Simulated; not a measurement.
Ionisation ladder of fermium, from Fm LXXXIX to Fm C. Each ion is in the ground configuration listed by NIST, and IE = E(next ion) - E(this ion), with E = 0 for the bare nucleus. Method: scalar-relativistic Kohn-Sham, PBE, spin-polarised, spherical densities, finite nucleus; open shells are filled with parallel spins first (spin-orbit coupling, left out, can overturn this in heavy ions); Fermi nuclear charge, rms radius 5.89 fm (estimated from 0.836 A^(1/3) + 0.57 fm); computed with a radial shooting solver on a logarithmic mesh with Libxc functionals.

\begin{tabular}{lrrrrrrrrr}
species & configuration & E (hartree) & IE, Delta-SCF (eV) & -e(HOMO) (eV) & HOMO & <r> HOMO (bohr) & IE, NIST (eV) & kind & error (eV) \\ \hline
Fm LXXXIX & [Ne] 3s2 & -23129.4974 & 14902.9 & 14823.5 & 3s & 0.122 & 14800 & theory & +102.9 \\
Fm XC & [Ne] 3s1 & -22581.8255 & 15105.2 & 15024.4 & 3s up & 0.121 & 15000 & theory & +105.2 \\
Fm XCI & [Ne] & -22026.7202 & 31815 & 31595 & 2p & 0.0473 & 30300 & theory & +1515.2 \\
Fm XCII & [He] 2s2 2p5 & -20857.5327 & 32294 & 32075 & 2p down & 0.0471 & 30800 & theory & +1493.6 \\
Fm XCIII & [He] 2s2 2p4 & -19670.7632 & 32763 & 32549 & 2p down & 0.0469 & 31300 & theory & +1463.3 \\
Fm XCIV & [He] 2s2 2p3 & -18466.7342 & 33394 & 33164 & 2p up & 0.0466 & 31800 & theory & +1594.0 \\
Fm XCV & [He] 2s2 2p2 & -17239.5273 & 33883 & 33655 & 2p up & 0.0464 & 38400 & theory & -4516.5 \\
Fm XCVI & [He] 2s2 2p1 & -15994.3332 & 34364 & 34140 & 2p up & 0.0462 & 39100 & theory & -4736.1 \\
Fm XCVII & [He] 2s2 & -14731.4841 & 40100 & 39906 & 2s & 0.0487 & 40000 & theory & +99.5 \\
Fm XCVIII & [He] 2s1 & -13257.8544 & 40618 & 40418 & 2s up & 0.0486 & 40482 & theory & +135.8 \\
Fm XCIX & [He] & -11765.1692 & 158969 & 158167 & 1s & 0.0119 & 158171 & theory & +798.2 \\
Fm C & 1s1 & -5923.1589 & 161177 & 160368 & 1s up & 0.0119 & 160808 & theory & +369.4 \\
\end{tabular}

Reference values: NIST Atomic Spectra Database (exp. = measured, semi-emp. = semi-empirical, theory = theoretical value adopted there). Errors are taken from the NIST values before rounding. The ionisation energy per charge of the ion left behind rises most, in proportion, at Fm XCIX ([He]), from 414.47 to 1605.7 eV. Open shells are spherical and high-spin; term and fine-structure splittings are not resolved. Spin-orbit splitting is averaged out at the scalar-relativistic level.

Timing: 12 timed runs behind this took 0.04 to 0.12 s of wall time each (median 0.08 s), on one thread (processor not recorded).
